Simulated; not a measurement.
Reactions of C$_{3}$H$_{5}$F$_{3}$O, SMILES `FCOC(F)CF`.

Computed with an electronic-structure code on PBE0-D4/def2-TZVP structures; ΔE is electronic, products minus reactants. CBS: MP2 limit from def2 TZ/QZ plus the TZ coupled-cluster correction, frozen cores. This one scheme is used for every species, atoms too. For atomizations the MP2-based limit and the directly extrapolated one differ by several kJ/mol either way, and by 10 to 25 for some Ge, Se and Sn compounds, so smaller differences from it don't rank the levels. No spin–orbit coupling; open shells (•) take unrestricted orbitals. Spin–orbit coupling would lower the free atoms: a little for C, F, O. Each species was taken in one conformer, which may not be the lowest.

Task: Order these by ΔE at CCSD(T)/CBS, lowest first. (An estimate is asked.)
A. `FCOC(F)CF` + H₂ → `FCCOCF` + H–F
B. `FCOC(F)CF` → `FCOCC(F)F`
C. `FCOC(F)CF` + `N#CO` → `N#COCF` + `OC(F)CF`
D. `FCOC(F)CF` + `CCN` → `CCNCF` + `OC(F)CF`
E. `FCOC(F)CF` + CH₃OH → `COC(F)CF` + `OCF`
F. `FCOC(F)CF` → 3 C• + 3 F• + 5 H• + O•
G. `FCOC(F)CF` → `[CH]F` + `OC(F)CF`
H. `FCOC(F)CF` → `CC(F)OC(F)F`

Result: A (-17.3 kcal/mol), H (-15.1 kcal/mol), D (-5.9 kcal/mol), E (-2.8 kcal/mol), B (-0.4 kcal/mol), C (+2.3 kcal/mol), G (+84.7 kcal/mol), F (+1133.1 kcal/mol).

Largest T1 diagnostic: 0.018, for `[CH]F`.

Wall times of runs on species here: PBE0-D4/def2-TZVP vibrational analysis (13 runs), 0.15 s to 3.9 min each. They ran on 2 to 4 threads of various AMD EPYC, Arm Neoverse and Intel Xeon processors (where recorded). Some shared hosts; development build.
